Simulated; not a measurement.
Results of a calculation; reference values are marked as such.
Ionisation ladder of copper, from Cu I to Cu III. Each ion is in the ground configuration listed by NIST, and IE = E(next ion) - E(this ion). Level of theory: scalar-relativistic Kohn-Sham, PBE, spin-polarised, spherical densities, point nucleus; open shells are filled with parallel spins first (a radial shooting solver on a logarithmic mesh with Libxc functionals).

| species | configuration | E (hartree) | IE, Delta-SCF (eV) | IE, NIST (eV) | kind | error (eV) |
|---|---|---|---|---|---|---|
| Cu I | [Ar] 3d10 4s1 | -1654.85778 | 8.382 | 7.726 | exp. | +0.656 |
| Cu II | [Ar] 3d10 | -1654.54974 | 21.070 | 20.292 | exp. | +0.778 |
| Cu III | [Ar] 3d9 | -1653.77541 | 38.125 | 36.84 | exp. | +1.284 |

Reference values: NIST Atomic Spectra Database (exp. = measured, semi-emp. = semi-empirical, theory = theoretical value adopted there). The ionisation energy per charge of the ion left behind rises most, in proportion, at Cu II ([Ar] 3d10), from 8.382 to 10.535 eV. Against the entries that are not theoretical the mean signed error is +5.3 % and the largest +8.5 %. Open shells are spherical and high-spin; term and fine-structure splittings are not resolved.

Time and hardware: 4 timed runs behind this needed 0.15 to 3.7 s of wall time each, on one thread (processor not recorded).
